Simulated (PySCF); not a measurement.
Intended: C$_{2}$H$_{3}$O (SMILES C[C-]=O), charge -1, singlet, at a GFN2-xTB geometry (in this run its highest filled SCF level lies above zero, so its values depend strongly on the basis, on diffuse functions most of all), B3LYP/cc-pVDZ run with PySCF.

The PySCF input:
```python
from pyscf import gto, scf, dft

mol = gto.M(
    atom='''
O     1.202222    0.357989    0.020415
C    -0.023925    0.670557   -0.012722
C    -0.969557   -0.665232   -0.009621
H    -0.422319   -1.620473    0.019993
H    -1.637080   -0.621627    0.859365
H    -1.597490   -0.653758   -0.908618
''',
    basis='cc-pvdz',
    charge=-1,
    spin=0,
    verbose=4,
)

mf = dft.RKS(mol)
mf.xc = 'b3lyp'
mf.grids.level = 0
mf.kernel()
mf.analyze()
```

The log (banner, timings and long lists left out):

```
PySCF version 2.14.0

[INPUT] verbose = 4
[INPUT] num. atoms = 6
[INPUT] num. electrons = 24
[INPUT] charge = -1
[INPUT] spin (= nelec alpha-beta = 2S) = 0
[INPUT] symmetry False subgroup None
[INPUT] Mole.unit = angstrom
[INPUT] Symbol           X                Y                Z      unit          X                Y                Z       unit  Magmom
[...]
nuclear repulsion = 60.4173368316405
number of shells = 24
number of NR pGTOs = 99
number of NR cGTOs = 57
basis = cc-pvdz
ecp = {}

******** <class 'pyscf.dft.rks.RKS'> ********
method = RKS
initial guess = minao
damping factor = 0
level_shift factor = 0
DIIS = <class 'pyscf.scf.diis.CDIIS'>
diis_start_cycle = 1
diis_space = 8
diis_damp = 0
SCF conv_tol = 1e-09
SCF conv_tol_grad = None
SCF max_cycles = 50
direct_scf = True
direct_scf_tol = 1e-13
XC library pyscf.dft.libxc version 7.1.2
    S. Lehtola, C. Steigemann, M. J. T. Oliveira, and M. A. L. Marques,  SoftwareX 7, 1–5 (2018)
XC functionals = b3lyp
    P. J. Stephens, F. J. Devlin, C. F. Chabalowski, and M. J. Frisch,  J. Phys. Chem. 98, 11623 (1994)
radial grids:
    Treutler-Ahlrichs [JCP 102, 346 (1995); DOI:10.1063/1.469408] (M4) radial grids

becke partition: Becke, JCP 88, 2547 (1988); DOI:10.1063/1.454033
pruning grids: <function nwchem_prune>
grids dens level: 0
symmetrized grids: False
atomic radii adjust function: <function treutler_atomic_radii_adjust>
small_rho_cutoff = 0
Set gradient conv threshold to 3.16228e-05
Initial guess from minao.
tot grids = 5120
init E= -153.161599621154
[...]
cycle= 1 E= -152.994436709287  delta_E= 0.167  |g|= 0.867  |ddm|= 2.41
[...]
cycle= 2 E= -151.690269730452  delta_E=  1.3  |g|= 2.37  |ddm|=   12
[...]
cycle= 3 E= -153.139433587934  delta_E= -1.45  |g|= 0.287  |ddm|= 11.2
[...]
cycle= 4 E= -153.155728571928  delta_E= -0.0163  |g|= 0.171  |ddm|= 0.544
[...]
cycle= 5 E= -153.163108747712  delta_E= -0.00738  |g|= 0.0182  |ddm|= 0.184
[...]
cycle= 6 E= -153.16320689582  delta_E= -9.81e-05  |g|= 0.00459  |ddm|= 0.0431
[...]
cycle= 7 E= -153.163211735716  delta_E= -4.84e-06  |g|= 0.000758  |ddm|= 0.0101
[...]
cycle= 8 E= -153.163211879698  delta_E= -1.44e-07  |g|= 0.000307  |ddm|= 0.00317
[...]
cycle= 9 E= -153.163211902996  delta_E= -2.33e-08  |g|= 6.23e-05  |ddm|= 0.000627
[...]
cycle= 10 E= -153.163211904316  delta_E= -1.32e-09  |g|= 9.2e-06  |ddm|= 0.000275
[...]
cycle= 11 E= -153.163211904342  delta_E= -2.63e-11  |g|= 1.54e-06  |ddm|= 2.2e-05
[...]
Extra cycle  E= -153.163211904343  delta_E= -1.31e-12  |g|= 1.21e-06  |ddm|= 4.97e-06
converged SCF energy = -153.163211904343
**** SCF Summaries ****
Total Energy =                        -153.163211904343171
Nuclear Repulsion Energy =              60.417336831640533
One-electron Energy =                 -333.551084559413937
Two-electron Energy =                  119.970535823430225
Two-electron Coulomb Energy =          140.689425909499306
DFT Exchange-Correlation Energy =      -20.718890086069074
HOMO-LUMO gap [eV] =                     4.236823988704534
**** MO energy ****
[...]
 ** Mulliken pop on meta-lowdin orthogonal AOs  **
 ** Mulliken pop  **
 ** Mulliken atomic charges  **
charge of    0O =     -0.52734
charge of    1C =     -0.19032
charge of    2C =     -0.35535
charge of    3H =     -0.00153
charge of    4H =      0.03728
charge of    5H =      0.03726

WARN: System has nonzero charge -1; the dipole moment is origin-dependent.
Location of origin: [0. 0. 0.]

Dipole moment(X, Y, Z, Debye): -0.83791, -1.68223,  0.01179
```

Diagnose this run.

grids.level = 0 is too coarse. The run ends without an error, but with the wrong result: -153.16321 Eh against -153.17009 Eh for the correct input (4.32 kcal/mol). Mend: leave the default.
```diff
 mf.xc = 'b3lyp'
-mf.grids.level = 0
 mf.kernel()
```
